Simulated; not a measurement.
Neutral roentgenium inside a hard spherical wall (all orbitals vanish at R), configuration held at [Rn] 5f14 6d10 7s1 and not refilled when levels cross. All-electron calculation, scalar-relativistic Kohn-Sham, PBE, spin-polarised, spherical densities, finite nucleus; open shells are filled with parallel spins first (spin-orbit coupling, left out, can overturn this in heavy ions); Fermi nuclear charge, rms radius 6.05 fm (estimated from 0.836 A^(1/3) + 0.57 fm). Program: a radial shooting solver on a logarithmic mesh with Libxc functionals. Eigenvalues in eV for spin up, with the zero of energy where the potential of the charges vanishes at infinity; a dash marks a level that is unbound or too diffuse for the functional's potential to be trusted. A positive occupied level is held by the wall or, in an anion where self-interaction has pushed it up, behind a barrier. The pressure on the wall is -dE/dV.

R (bohr) = free: E (hartree) -45781.1550; kinetic (hartree) 60104.990; e(5f) -63.120; e(6p) -56.127; e(7s) -8.609; e(6d) -6.537; e(7p, empty) -; e(7d, empty) -; pressure (GPa) 0
R (bohr) = 15: E (hartree) -45781.1550; kinetic (hartree) 60104.990; e(5f) -63.120; e(6p) -56.127; e(7s) -8.609; e(6d) -6.537; e(7p, empty) -0.943; e(7d, empty) -; pressure (GPa) < 0.0001
R (bohr) = 12: E (hartree) -45781.1550; kinetic (hartree) 60104.990; e(5f) -63.119; e(6p) -56.127; e(7s) -8.609; e(6d) -6.537; e(7p, empty) -0.910; e(7d, empty) 2.127; pressure (GPa) < 0.0001
R (bohr) = 10: E (hartree) -45781.1550; kinetic (hartree) 60104.991; e(5f) -63.115; e(6p) -56.122; e(7s) -8.606; e(6d) -6.533; e(7p, empty) -0.813; e(7d, empty) 2.994; pressure (GPa) 0.00162
R (bohr) = 6: E (hartree) -45781.1379; kinetic (hartree) 60105.133; e(5f) -62.490; e(6p) -55.522; e(7s) -8.097; e(6d) -6.003; e(7p, empty) 1.159; e(7d, empty) 10.164; pressure (GPa) 1.66
R (bohr) = 5: E (hartree) -45781.0769; kinetic (hartree) 60105.537; e(5f) -61.164; e(6p) -54.273; e(7s) -6.925; e(6d) -4.894; e(7p, empty) 3.884; e(7d, empty) 16.810; pressure (GPa) 11.3
R (bohr) = 3.5: E (hartree) -45780.2524; kinetic (hartree) 60109.734; e(5f) -52.453; e(6p) -46.480; e(7s) 2.553; e(6d) 2.644; e(7p, empty) 21.004; e(7d, empty) 48.030; pressure (GPa) 301
R (bohr) = 2: E (hartree) -45761.4582; kinetic (hartree) 60188.455; e(5f) 5.507; e(6p) 5.941; e(7s) 117.02; e(6d) 69.988; e(7p, empty) 184.25; e(7d, empty) 260.98; pressure (GPa) 29400

Run times: 8 timed runs behind this took 0.35 to 0.44 s of wall time each (median 0.39 s), on one thread (processor not recorded).
